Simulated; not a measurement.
Results of a calculation; reference values are marked as such.
Ionisation ladder of zinc, from Zn22+ to Zn29+. Each ion is in the ground configuration listed by NIST, and IE = E(next ion) - E(this ion), with E = 0 for the bare nucleus. Code: a radial shooting solver on a logarithmic mesh with Libxc functionals. Model: scalar-relativistic Kohn-Sham, PBE, spin-polarised, spherical densities, finite nucleus; open shells are filled with parallel spins first; Fermi nuclear charge, rms radius 3.9283 fm.

species  configuration  E (hartree)  IE, Delta-SCF (eV)  IE, NIST (eV)       kind  error (eV)
Zn22+     [He] 2s2 2p4  -1428.17635              2078.7           2085  semi-emp.        -6.3
Zn23+     [He] 2s2 2p3  -1351.78659              2233.5           2214  semi-emp.       +19.5
Zn24+     [He] 2s2 2p2  -1269.70566              2354.8           2358  semi-emp.        -3.2
Zn25+     [He] 2s2 2p1  -1183.16810              2475.3           2492  semi-emp.       -16.2
Zn26+         [He] 2s2  -1092.20196              2668.1           2670  semi-emp.        -1.8
Zn27+         [He] 2s1   -994.14986              2786.2         2782.0     theory        +4.2
Zn28+             [He]   -891.75923             11875.5        11864.9     theory       +10.5
Zn29+              1s1   -455.34304             12390.5        12388.9     theory        +1.6

Reference values: NIST Atomic Spectra Database (exp. = measured, semi-emp. = semi-empirical, theory = theoretical value adopted there). Errors are taken from the NIST values before rounding. The ionisation energy per charge of the ion left behind rises most, in proportion, at Zn28+ ([He]), from 99.507 to 409.50 eV. Against the entries that are not theoretical the mean signed error is -0.1 % and the largest +0.9 %. Open shells are spherical and high-spin; term and fine-structure splittings are not resolved.

Time and hardware: 8 timed runs behind this took 0.03 to 0.06 s of wall time each (median 0.04 s), on one thread (processor not recorded).
